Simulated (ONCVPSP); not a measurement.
# actinium: ONCV pseudisation with PBE, scalar-relativistic reference atom.

```json
{"Element": "actinium", "Generator": "ONCVPSP 4.0.1", "Type": "optimised norm-conserving Vanderbilt (ONCV)", "Functional": "PBE", "Relativity": "scalar-relativistic", "Frozen core": "[Xe] 4f14 5d10 6s2", "Valence charge": "9", "Reference configuration": "6p6 6d1 7s1 (charge +1)", "Partial waves": "7s: rc 3.55 bohr, ncon 4, nbas 9, qcut 1.4 1/bohr, 1 projector; 6p: rc 3.05 bohr, ncon 4, nbas 7, qcut 5.1 1/bohr, 1 projector; 6d: rc 3.20 bohr, ncon 3, nbas 7, qcut 3.1 1/bohr, 3 projectors, debl 1 Ha; f scattering state at 0.03 Ha: rc 3.70 bohr, ncon 4, nbas 9, qcut 2.9 1/bohr, 2 projectors, debl 3 Ha", "Local potential": "polynomial inside 2.60 bohr (lpopt 5, dvloc0 -1 Ha)", "Core correction": "none"}
```

In the f channel the program set the typed energies aside and used -0.206, 2.794 Ha.

Poles of the logarithmic derivatives, all-electron (AE) and pseudo (PS). s: poles at -1.7, 0.4, 3.2 (AE) and 0.2, 1.0, 3.6 (PS) Ha. p: poles at -0.8, 2.0 (AE) and -0.8, 0.9, 3.4 (PS) Ha. d: poles at 0.2, 2.8 (AE) and 0.2, 2.8 (PS) Ha. f: poles at -0.2, 1.1, 3.1 (AE) and -0.1, 2.9, 3.7 (PS) Ha. Test radii: s 3.60, p 3.10, d 3.25, f 3.75 bohr.

* Cutoffs needed: 4.5 Ha and 16 Ha (the cutoffs (Ha) at which the residual kinetic energy of the hardest occupied pseudo-wave falls to 1 and 0.1 mHa per electron) The cutoffs count occupied waves only; projector 2 of the f channel, the hardest unoccupied one, needs 30 Ha at the loose tolerance.
* Ghost test: ghosts flagged at negative energy: s at -62.1 eV; GHOST(+) flagged for f at 79.4 eV; a true bound ghost makes a file unfit for plane-wave use
* Configuration tests: 1 of 4 tests not solved or not reliable

Run time: the ONCVPSP run behind this took 5.4 s on one thread (processor not recorded).
